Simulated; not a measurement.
Mulliken charges of CH5FOSi2, SMILES `O=C[SiH2][SiH2]F` from PBE/def2-TZVPP (PBE0-D4/def2-TZVP geometry).

```json
{"atom": "O1", "x (Å)": "-1.854", "y (Å)": "-1.165", "z (Å)": "0.307", "charge (e)": "-0.210"}
{"atom": "C2", "x (Å)": "-1.664", "y (Å)": "-0.078", "z (Å)": "0.795", "charge (e)": "0.082"}
{"atom": "Si3", "x (Å)": "-0.008", "y (Å)": "0.854", "z (Å)": "0.465", "charge (e)": "0.097"}
{"atom": "Si4", "x (Å)": "1.194", "y (Å)": "-0.616", "z (Å)": "-0.914", "charge (e)": "0.453"}
{"atom": "F5", "x (Å)": "2.617", "y (Å)": "0.041", "z (Å)": "-1.271", "charge (e)": "-0.283"}
{"atom": "H6", "x (Å)": "-2.455", "y (Å)": "0.378", "z (Å)": "1.435", "charge (e)": "0.056"}
{"atom": "H7", "x (Å)": "0.653", "y (Å)": "1.127", "z (Å)": "1.772", "charge (e)": "-0.037"}
{"atom": "H8", "x (Å)": "-0.319", "y (Å)": "2.161", "z (Å)": "-0.177", "charge (e)": "-0.036"}
{"atom": "H9", "x (Å)": "0.472", "y (Å)": "-0.852", "z (Å)": "-2.188", "charge (e)": "-0.062"}
{"atom": "H10", "x (Å)": "1.448", "y (Å)": "-1.901", "z (Å)": "-0.220", "charge (e)": "-0.062"}
```

Problem. By hand: the dipole of these point charges (1 e Å = 4.8032 D).

Solution. Σ q r = (-0.217, 0.103, 0.162) e Å, of length 0.290 e Å = 1.39 D.

Problem. How does the dipole of the full density compare? (Estimate.)

Solution. Computed: (-0.131, 0.258, 0.203) e Å, 1.70 D; the point charges give 0.82 times that, at 31° from its direction.

Point charges leave out the atoms' own dipoles, such as those of lone pairs, and Mulliken's split depends on the basis, so the two needn't agree.

Wall-clock times of runs on this molecule (10 atoms): PBE0-D4/def2-TZVPP single point, 2.8 s; PBE0-D4/def2-TZVP relaxation, 33 s. They ran on 4 threads of Arm Neoverse V1. The hosts were shared, so the times are rough. The program was a development build.
